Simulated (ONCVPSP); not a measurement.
# Scattering properties, ONCV potential for Cd

```
Element                 : cadmium
Generator               : ONCVPSP 4.0.1
Type                    : optimised norm-conserving Vanderbilt (ONCV)
Functional              : PBEsol
Relativity              : fully relativistic
Frozen core             : [Ar] 3d10
Valence charge          : 20
Reference configuration : 4s2 4p6 4d10 5s1.5 5p0.5
Partial waves           : 4s+5s: rc 1.50 bohr, ncon 4, nbas 7, qcut 9.6 1/bohr, 2 projectors; 4p+5p: rc 1.90 bohr, ncon 4, nbas 8, qcut 9 1/bohr, 2 projectors; 4d: rc 1.25 bohr, ncon 3, nbas 7, qcut 7.9 1/bohr, 2 projectors, debl 0.5 Ha
Local potential         : polynomial inside 1.15 bohr (lpopt 5, dvloc0 1 Ha)
Core correction         : polynomial model core, fcfact 0.6
```

Open shells are filled in proportion to 2j + 1.

The phase is arctan(r·R′/R) of the radial function R(r), unwrapped; energies in Ha, scanned from -5 to 5 Ha. A pole is an energy at which the radial function vanishes at the test radius. The pseudo phase is shifted by a multiple of π to meet the all-electron one at the reference energy, and phase errors are pseudo minus all-electron; the curves can meet again beyond the range given. Levels narrower than the energy grid can be missing from the lists of poles.

Task: For each channel, where are the poles, and over which energies does the pseudopotential scatter like the atom?

Result:

```tsv
channel	radius (bohr)	reference energy (Ha)	poles, all-electron	poles, pseudo	unbroken range about the reference energy with phases within 0.05 rad	phase error 1 Ha above the reference energy (rad)
s	1.52	-0.23	-3.53	-3.53	the whole range	-0.000
p3/2	1.93	-0.06	-2.31, 3.94	-2.31, 3.91	the whole range	-0.000
p1/2	1.93	-0.07	-2.54, 3.72	-2.54, 3.70	the whole range	-0.000
d5/2	1.27	-0.46	2.11	2.11	the whole range	-0.000
d3/2	1.27	-0.48	2.03	2.03	the whole range	-0.000
```

Phases in the s channel:

```json
{"E (Ha)": "-4.96", "all-electron": "0.934", "pseudo": "0.934"}
{"E (Ha)": "-4.72", "all-electron": "0.692", "pseudo": "0.692"}
{"E (Ha)": "-4.48", "all-electron": "0.093", "pseudo": "0.093"}
{"E (Ha)": "-4.24", "all-electron": "-0.815", "pseudo": "-0.815"}
{"E (Ha)": "-4.00", "all-electron": "-1.274", "pseudo": "-1.274"}
{"E (Ha)": "-3.76", "all-electron": "-1.469", "pseudo": "-1.469"}
{"E (Ha)": "-3.52", "all-electron": "-1.574", "pseudo": "-1.574"}
{"E (Ha)": "-3.28", "all-electron": "-1.641", "pseudo": "-1.641"}
{"E (Ha)": "-3.04", "all-electron": "-1.690", "pseudo": "-1.690"}
{"E (Ha)": "-2.80", "all-electron": "-1.729", "pseudo": "-1.730"}
{"E (Ha)": "-2.56", "all-electron": "-1.764", "pseudo": "-1.764"}
{"E (Ha)": "-2.32", "all-electron": "-1.795", "pseudo": "-1.795"}
{"E (Ha)": "-2.08", "all-electron": "-1.826", "pseudo": "-1.826"}
{"E (Ha)": "-1.84", "all-electron": "-1.857", "pseudo": "-1.858"}
{"E (Ha)": "-1.60", "all-electron": "-1.891", "pseudo": "-1.891"}
{"E (Ha)": "-1.36", "all-electron": "-1.927", "pseudo": "-1.927"}
{"E (Ha)": "-1.12", "all-electron": "-1.968", "pseudo": "-1.968"}
{"E (Ha)": "-0.88", "all-electron": "-2.015", "pseudo": "-2.015"}
{"E (Ha)": "-0.64", "all-electron": "-2.071", "pseudo": "-2.071"}
{"E (Ha)": "-0.40", "all-electron": "-2.140", "pseudo": "-2.140"}
{"E (Ha)": "-0.16", "all-electron": "-2.226", "pseudo": "-2.226"}
{"E (Ha)": "0.08", "all-electron": "-2.336", "pseudo": "-2.336"}
{"E (Ha)": "0.32", "all-electron": "-2.480", "pseudo": "-2.480"}
{"E (Ha)": "0.56", "all-electron": "-2.669", "pseudo": "-2.669"}
{"E (Ha)": "0.80", "all-electron": "-2.907", "pseudo": "-2.908"}
{"E (Ha)": "1.04", "all-electron": "-3.183", "pseudo": "-3.184"}
{"E (Ha)": "1.28", "all-electron": "-3.462", "pseudo": "-3.463"}
{"E (Ha)": "1.52", "all-electron": "-3.707", "pseudo": "-3.708"}
{"E (Ha)": "1.76", "all-electron": "-3.901", "pseudo": "-3.902"}
{"E (Ha)": "2.00", "all-electron": "-4.050", "pseudo": "-4.051"}
{"E (Ha)": "2.24", "all-electron": "-4.163", "pseudo": "-4.164"}
{"E (Ha)": "2.48", "all-electron": "-4.250", "pseudo": "-4.252"}
{"E (Ha)": "2.72", "all-electron": "-4.319", "pseudo": "-4.320"}
{"E (Ha)": "2.96", "all-electron": "-4.374", "pseudo": "-4.375"}
{"E (Ha)": "3.20", "all-electron": "-4.419", "pseudo": "-4.420"}
{"E (Ha)": "3.44", "all-electron": "-4.456", "pseudo": "-4.458"}
{"E (Ha)": "3.68", "all-electron": "-4.488", "pseudo": "-4.490"}
{"E (Ha)": "3.92", "all-electron": "-4.515", "pseudo": "-4.517"}
{"E (Ha)": "4.16", "all-electron": "-4.539", "pseudo": "-4.541"}
{"E (Ha)": "4.40", "all-electron": "-4.560", "pseudo": "-4.562"}
{"E (Ha)": "4.64", "all-electron": "-4.579", "pseudo": "-4.581"}
{"E (Ha)": "4.88", "all-electron": "-4.595", "pseudo": "-4.598"}
```

Cost: the ONCVPSP run behind this needed 5.7 s on one thread (processor not recorded).
